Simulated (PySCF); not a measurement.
These 3 structures share the formula C3H11GeNO. Method: PySCF, PBE0-D3(BJ)/def2-SVP geometry optimisation, gas phase. Energies are electronic, without zero-point or thermal terms, for one conformer each. No frequencies were run at this level. Point groups hold within 0.08 Å.

Problem. Order them by energy at this level, lowest first, and give relative energies in kcal/mol.
A. `[CH3:1][CH:2]([CH3:3])[O:4][GeH2:5][NH2:6]` with C1–C2–O4–Ge5 -157°, C2–O4–Ge5–N6 156°, O4–Ge5–N6–H 72° and -55°
B. `[CH3:1][CH2:2][O:3][GeH2:4][NH:5][CH3:6]` with C1–C2–O3–Ge4 -94°, C2–O3–Ge4–N5 61°, O3–Ge4–N5–C6 -83°
C. `[CH3:1][CH2:2][CH2:3][O:4][GeH2:5][NH2:6]` with C1–C2–C3–O4 180°, C2–C3–O4–Ge5 -178°, C3–O4–Ge5–N6 179°, O4–Ge5–N6–H 63° and -63°

Solution. A (0.0), C (3.2), B (10.4).

```
             SMILES       E (Eh)  E rel (kcal/mol)  dipole (D)  point group       A, B, C (MHz)
CC(C)[O][GeH2][NH2]  -2326.95708               0.0        0.30           C1    5348, 1175, 1028
  CCC[O][GeH2][NH2]  -2326.95198               3.2        0.21            –  9501, 805.2, 763.5
   CC[O][GeH2][NH]C  -2326.94047              10.4        1.61           C1    2794, 1795, 1207
```

Problem. How do the relative energies change in single points at PBE0/pcSseg-1 (no added dispersion term) on the same geometries?

Solution. 
```tsv
SMILES	PBE0-D3(BJ)/def2-SVP (kcal/mol)	PBE0/pcSseg-1 (kcal/mol)	shift
CC(C)[O][GeH2][NH2]	0.0	0.0	0.0
CCC[O][GeH2][NH2]	3.2	3.1	-0.1
CC[O][GeH2][NH]C	10.4	11.4	+1.0
```

Each column counts from its own lowest isomer. The order is unchanged; the largest shift is 1.0 kcal/mol.

Problem. As an exercise, what shares would exp(−E/RT) give at 1000 K from these electronic energies alone (no entropy, no degeneracies)?

Solution. RT = 1.987 kcal/mol: CC(C)[O][GeH2][NH2] 83.0 %, CCC[O][GeH2][NH2] 16.5 %, CC[O][GeH2][NH]C 0.4 %.

Wall times with 17 atoms in the input: PBE0/pcSseg-1 NMR shielding (3 runs), 25 to 33 s each; PBE0-D3(BJ)/def2-SVP geometry optimisation (3 runs), 68 s to 5.5 min each. They ran on one thread of Arm Neoverse V1 (where recorded). Each time covers all that its run computed. Some hosts were shared with other jobs.
